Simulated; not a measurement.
Task: Charge is removed step by step from the 5s1/2 level of neutral iodine, starting from [Kr] 4d10 5s2 5p5. Level of theory: Dirac Kohn-Sham, PBE, spin-unpolarised, spherical densities, point nucleus; open shells fill j = l - 1/2 first (a radial shooting solver on a logarithmic mesh with Libxc functionals). At the starting occupation the eigenvalue is -17.326 eV. Estimate the energy to remove one whole electron from this level, the eigenvalue at the end, and how far E(n) bends from a straight line.

Result: Delta-SCF 22.032 eV; final eigenvalue -26.914 eV; the deviation from the straight line is -1.200 eV at 0.5 electron removed, the largest on the grid computed. Slater's transition state (half an electron removed) gives 21.988 eV. Integrating minus the eigenvalue over the occupation (Janak's theorem) gives 22.032 eV. The mean slope of the eigenvalue, de/dn, is 9.59 eV per electron.

Timing: 9 timed runs behind this took 0.17 to 0.18 s of wall time each (median 0.17 s), on one thread (processor not recorded).
